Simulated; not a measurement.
Species: Am4+. Configuration: [Hg] 5f5 6p5 6d1 (not the ground configuration). Method: Dirac Kohn-Sham, XLYP, spin-unpolarised, spherical densities, finite nucleus; open shells fill j = l - 1/2 first; Fermi nuclear charge, rms radius 5.9048 fm; computed with a radial shooting solver on a logarithmic mesh with Libxc functionals.

Unscreened Slater integrals over Kohn-Sham orbitals (hartree). Large and small components are both included. Empty in this configuration: 5f7/2.

integral            value
F0(6d3/2,6d3/2)   0.41045
F2(6d3/2,6d3/2)   0.22332
F0(6d3/2,5f5/2)   0.49433
F2(6d3/2,5f5/2)   0.17722
G1(6d3/2,5f5/2)  0.096962
G3(6d3/2,5f5/2)  0.076442
F0(6d3/2,6p3/2)   0.45733
F2(6d3/2,6p3/2)   0.23472
G1(6d3/2,6p3/2)   0.27548
G3(6d3/2,6p3/2)   0.17409
F0(6d3/2,6p1/2)   0.47396
G1(6d3/2,6p1/2)   0.22178
F0(6d3/2,5f7/2)   0.49253
F2(6d3/2,5f7/2)   0.18008
G3(6d3/2,5f7/2)  0.080128
G5(6d3/2,5f7/2)  0.061370
F0(5f5/2,5f5/2)   0.77560
F2(5f5/2,5f5/2)   0.38903
F4(5f5/2,5f5/2)   0.25479
F0(5f5/2,6p3/2)   0.60648
F2(5f5/2,6p3/2)   0.26606
G2(5f5/2,6p3/2)   0.16446
G4(5f5/2,6p3/2)   0.12412
F0(5f5/2,6p1/2)   0.66469
G2(5f5/2,6p1/2)   0.22593
F0(5f5/2,5f7/2)   0.76735
F2(5f5/2,5f7/2)   0.38467
F4(5f5/2,5f7/2)   0.25181
G2(5f5/2,5f7/2)   0.38418
G4(5f5/2,5f7/2)   0.25155
G6(5f5/2,5f7/2)   0.18485
F0(6p3/2,6p3/2)   0.53370
F2(6p3/2,6p3/2)   0.29381
F0(6p3/2,6p1/2)   0.56531
G2(6p3/2,6p1/2)   0.29117
F0(6p3/2,5f7/2)   0.60307
F2(6p3/2,5f7/2)   0.26821
G2(6p3/2,5f7/2)   0.17056
G4(6p3/2,5f7/2)   0.12797
F0(6p1/2,6p1/2)   0.60664
F0(6p1/2,5f7/2)   0.66009
G4(6p1/2,5f7/2)   0.16885
F0(5f7/2,5f7/2)   0.75937
F2(5f7/2,5f7/2)   0.38068
F4(5f7/2,5f7/2)   0.24914
F6(5f7/2,5f7/2)   0.18304

The run behind this took 0.23 s of wall time on one thread (processor not recorded).
